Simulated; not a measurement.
Results of a calculation; reference values are marked as such.
Species: the argon ion Ar2+. Configuration: [Ne] 3s1.5 3p4 4f0.5 (fractional occupations, a model configuration). Level of theory: non-relativistic Kohn-Sham, PBE, spin-polarised, spherical densities, point nucleus; open shells are filled with parallel spins first (a radial shooting solver on a logarithmic mesh with Libxc functionals).

Unscreened Slater integrals over Kohn-Sham orbitals (cm^-1). They are taken over the spin-up orbitals. Empty in this configuration: 3d.

integral    value
F0(4f,4f)   31410
F2(4f,4f)   17378
F4(4f,4f)   11580
F6(4f,4f)  8563.0
F0(4f,3p)   39450
F2(4f,3p)  4549.8
G2(4f,3p)  1001.2
G4(4f,3p)  647.10
F0(4f,3s)   39477
G3(4f,3s)  538.18
F0(4f,2p)   39525
F2(4f,2p)  377.63
G2(4f,2p)  4.0295
G4(4f,2p)  2.5701
F0(4f,3d)   39287
F2(4f,3d)  6575.3
F4(4f,3d)  2571.7
G1(4f,3d)  3413.2
G3(4f,3d)  1962.1
G5(4f,3d)  1345.0
F0(3p,3p)  139500
F2(3p,3p)   71017
F0(3p,3s)  144880
G1(3p,3s)   97004
F0(3p,2p)  188800
F2(3p,2p)   34968
G0(3p,2p)   14060
G2(3p,2p)   14261
F0(3p,3d)  124310
F2(3p,3d)   60308
G1(3p,3d)   75612
G3(3p,3d)   45825
F0(3s,3s)  150980
F0(3s,2p)  199980
G1(3s,2p)   15882
F0(3s,3d)  128380
G2(3s,3d)   57249
F0(2p,2p)  533870
F2(2p,2p)  248610
F0(2p,3d)  154240
F2(2p,3d)   23244
G1(2p,3d)   14529
G3(2p,3d)  8173.2
F0(3d,3d)  113030
F2(3d,3d)   54501
F4(3d,3d)   34394

Derived for the open shells (J is the average intra-shell exchange parameter used in DFT+U). 3p: J = F2/5 = 14200 cm^-1; in LS coupling 1D lies 6 F2/25 = 17040 cm^-1 above 3P. 4f: F4/F2 = 0.666, F6/F2 = 0.493, J = (286 F2 + 195 F4 + 250 F6)/6435 = 1456 cm^-1.

Timing: the calculation behind this needed 0.2 s on one thread (processor not recorded).
